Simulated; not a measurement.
Question: Charge is removed step by step from the 5p3/2 level of Cs, starting from [Kr] 4d10 5s2 5p(1/2: 2, 3/2: 4) 6s1. Calculated with a radial shooting solver on a logarithmic mesh with Libxc functionals: Dirac Kohn-Sham, BLYP, spin-unpolarised, spherical densities, point nucleus. At the starting occupation the eigenvalue is -12.745 eV. Estimate the energy to remove one whole electron from this level, the eigenvalue at the end, and how far E(n) bends from a straight line.

Answer: Delta-SCF 17.066 eV; final eigenvalue -21.607 eV; the deviation from the straight line is -1.110 eV at 0.5 electron removed, the largest on the grid computed. Slater's transition state (half an electron removed) gives 17.012 eV. Integrating minus the eigenvalue over the occupation (Janak's theorem) gives 17.066 eV. The mean slope of the eigenvalue, de/dn, is 8.86 eV per electron.

Run times: 11 timed runs behind this needed 0.17 to 0.19 s of wall time each (median 0.17 s), on one thread (processor not recorded).
